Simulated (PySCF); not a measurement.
Isomers of C5H16N2Si2, one GFN2-xTB conformer each. Single-point energies are computed at PBE0/pcSseg-1 (PySCF, gas phase, no added dispersion term), electronic only.

Problem. Rank them by PBE0/pcSseg-1 energy, lowest first (kcal/mol).
A. `[CH3:1][CH2:2][C:3]([CH3:4])([CH3:5])[N:6]1[SiH2:7][NH:8][SiH2:9]1` with C1–C2–C3–C4 -178°, C2–C3–N6–Si7 49°
B. `[CH3:1][CH2:2][C:3]([CH3:4])([CH3:5])[SiH:6]1[NH:7][SiH2:8][NH:9]1` with C1–C2–C3–C4 67°, C2–C3–Si6–N7 86°
C. `[NH2:1][Si@@H:2]([CH2:3][SiH3:4])[N:5]1[CH2:6][CH2:7][CH2:8][CH2:9]1` with H–N1–Si2–C3 -75° and 58°, N1–Si2–C3–Si4 -50°, N1–Si2–N5–C6 51°, Si2–N5–C6–C7 99°, N5–C6–C7–C8 26°, C6–C7–C8–C9 -2°, C7–C8–C9–N5 -23°
D. `[CH3:1][N:2]([CH3:3])[Si@@H:4]1[CH2:5][CH2:6][CH2:7][Si@H:8]1[NH2:9]` with C1–N2–Si4–C5 163°, C7–Si8–N9–H -53° and 169°, N2–Si4–C5–C6 -147°, Si4–C5–C6–C7 55°, C5–C6–C7–Si8 -50°, C6–C7–Si8–N9 -90°
E. `[SiH3:1][N:2]([SiH3:3])[N:4]1[CH2:5][CH2:6][CH2:7][CH2:8][CH2:9]1` with Si1–N2–N4–C5 -116°, N2–N4–C5–C6 168°, N4–C5–C6–C7 59°, C5–C6–C7–C8 -56°, C6–C7–C8–C9 55°
F. `[CH3:1][CH2:2][CH2:3][N:4]1[SiH2:5][CH2:6][NH:7][Si@H:8]1[CH3:9]` with C1–C2–C3–N4 -179°, C2–C3–N4–Si5 88°, C3–N4–Si5–C6 180°, N4–Si5–C6–N7 -8°, Si5–C6–N7–Si8 23°, C6–N7–Si8–C9 -145°

Solution. B (0.0), A (10.5), F (11.2), C (25.4), D (29.8), E (64.1).

As drawn, the lowest has a four-membered ring, an N–H bond and an Si–C bond, which the highest lacks; the highest has an N–N linkage, which the lowest lacks. Neighbours under 2.5 kcal/mol apart (CCC(C)(C)N1[SiH2]N[SiH2]1 and CCCN1[SiH2]CN[Si@H]1C) can change places with a better method, another conformer or zero-point energy. GFN2-xTB itself gives, in the same order: 13.7, 0.0, 16.0, 30.2, 47.4, 24.4. GFN2-xTB puts CCC(C)(C)N1[SiH2]N[SiH2]1 lowest instead; measured from each level's own lowest isomer, the values differ by up to 39.7 kcal/mol ([SiH3]N([SiH3])N1CCCCC1: 24.4 against 64.1).

Problem. Which frontier levels, dipoles and rotational constants go with these structures?

Solution. 
```json
{"SMILES": "CCC(C)(C)[SiH]1N[SiH2]N1", "HOMO (eV, PBE0/pcSseg-1)": "-6.83", "LUMO (eV)": "0.05", "dipole (D)": "0.31", "A, B, C (MHz)": "1972, 804.8, 697.1"}
{"SMILES": "CCC(C)(C)N1[SiH2]N[SiH2]1", "HOMO (eV, PBE0/pcSseg-1)": "-6.44", "LUMO (eV)": "-0.21", "dipole (D)": "0.15", "A, B, C (MHz)": "1640, 930.5, 830.8"}
{"SMILES": "CCCN1[SiH2]CN[Si@H]1C", "HOMO (eV, PBE0/pcSseg-1)": "-6.40", "LUMO (eV)": "0.65", "dipole (D)": "0.51", "A, B, C (MHz)": "1599, 828.0, 600.6"}
{"SMILES": "N[Si@@H](C[SiH3])N1CCCC1", "HOMO (eV, PBE0/pcSseg-1)": "-6.40", "LUMO (eV)": "0.87", "dipole (D)": "0.90", "A, B, C (MHz)": "2485, 594.0, 519.3"}
{"SMILES": "CN(C)[Si@@H]1CCC[Si@H]1N", "HOMO (eV, PBE0/pcSseg-1)": "-6.10", "LUMO (eV)": "0.30", "dipole (D)": "0.84", "A, B, C (MHz)": "1723, 835.3, 638.9"}
{"SMILES": "[SiH3]N([SiH3])N1CCCCC1", "HOMO (eV, PBE0/pcSseg-1)": "-6.50", "LUMO (eV)": "0.53", "dipole (D)": "1.27", "A, B, C (MHz)": "1795, 762.0, 680.2"}
```

Cost: 6 timed runs behind this (PBE0/pcSseg-1 NMR shielding; inputs of 25 atoms) needed 43 s to 3 min of wall time each (median 57 s), on one thread of Arm Neoverse V1 or Arm Neoverse V2 (where recorded). Some hosts were shared with other jobs.
